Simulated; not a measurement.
`[SiH3]S` + `OC(O)(O)O` → `OC(O)(O)O[SiH3]` + H₂S  (ligand exchange at the Si–S bond)

Computed with an electronic-structure code on PBE0-D4/def2-TZVP structures; ΔE is electronic, products minus reactants. CCSD(T)/CBS adds triple-zeta CCSD(T) − MP2 to the extrapolated MP2 energy (def2 sets, frozen cores). This one scheme is used for every species. DFT in def2-TZVPP. B3LYP here is the variant with VWN-RPA as its local correlation; programs differ in this. One conformer a species, not always the lowest.

(1) Is it downhill or uphill in electronic energy at CCSD(T)/CBS, and by how much? (An estimate is asked.)

(2) What do these levels give: PBE-D4, r2SCAN-D4, PBE0-D4, B3LYP-D4, ωB97X-V, B2PLYP, PBE, r2SCAN, CCSD/def2-TZVPP, HF/def2-QZVPP, MP2/def2-QZVPP, CCSD/CBS(def2)? (Estimate.)

Largest T1 diagnostic among the species: 0.012.

## Answers

(1) The program gave: Downhill: ΔE = -26.5 kJ/mol.

(2) The calculation gave: PBE-D4 -13.1, r2SCAN-D4 -22.0, PBE0-D4 -15.2, B3LYP-D4 -29.0, ωB97X-V -26.3, B2PLYP -27.0, PBE -9.9, r2SCAN -20.8, CCSD/def2-TZVPP -29.8, HF/def2-QZVPP -35.9, MP2/def2-QZVPP -26.8, CCSD/CBS(def2) -27.7 kJ/mol.

In def2-TZVPP, CCSD(T) changes the Hartree–Fock value by +5.8 kJ/mol (the triples alone add +1.2 kJ/mol) and MP2 changes it by +6.9 kJ/mol. The D4 term adds −4.7 kJ/mol with B3LYP and −2.9 kJ/mol with PBE0; it sums over pairs of atoms, weighted by their polarisabilities, and B3LYP, whose exchange is more repulsive, gets the larger term.

Wall-clock times of runs on species here (3 to 12 atoms): PBE-D4/def2-TZVPP single point (4 runs), 0.2 to 3 s each; r2SCAN-D4/def2-TZVPP single point (4 runs), 0.45 to 6 s each; PBE0-D4/def2-TZVP relaxation (4 runs), 0.6 to 29 s each; CCSD(T)/def2-TZVPP single point (4 runs), 0.3 s to 5.5 min each. They ran on 2 to 4 threads of Arm Neoverse V1 or Arm Neoverse V2 (where recorded). Some hosts were shared, and the program was a development build.
